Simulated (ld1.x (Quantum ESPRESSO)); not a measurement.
**Pseudopotential generation for vanadium: PAW, Wu–Cohen, scalar-relativistic.**

- Element: vanadium
- Generator: ld1.x (Quantum ESPRESSO) 7.5
- Type: PAW
- Functional: Wu–Cohen
- Relativity: scalar-relativistic
- Frozen core: [Ar]
- Valence charge: 5
- Reference configuration: 3d3 4s1.75 4p0 (charge +0.25)
- Partial waves: 4s (bound): rcut 2.35, rcutus 2.70 bohr; 4s channel at 1.75 Ry: rcut 2.35, rcutus 2.70 bohr; 4p (bound, empty): rcut 2.25, rcutus 3.10 bohr; 4p channel at 0.15 Ry: rcut 2.25, rcutus 3.10 bohr; 3d (bound): rcut 1.75, rcutus 1.95 bohr; 3d channel at 1.45 Ry: rcut 1.75, rcutus 1.95 bohr
- Local potential: all-electron potential smoothed inside 2.50 bohr (lloc = -1)
- Core correction: Bessel-smoothed model core, default radius (core density twice the valence density)
- Augmentation charge: PSQ, inside the norm-conserving radii

All-electron outer shells of the reference configuration (Wu–Cohen, scalar-relativistic, ld1.x):

```tsv
shell	level (eV)	outermost node (bohr)	outermost maximum (bohr)
3s	-71.83	0.38	0.82
3p	-45.74	0.35	0.84
3d	-6.94	–	0.90
4s	-6.21	1.17	2.72
4p	-2.67	1.30	3.45
```

Is a potential produced?

No. ld1.x (Quantum ESPRESSO) 7.5 stopped with "new_paw_hamiltonian: negative rho": the spherical valence density built from the smooth waves and the augmentation charge turned negative at some radius.

Cost: the calculation behind this lasted 0.69 s of wall time on one thread (processor not recorded).
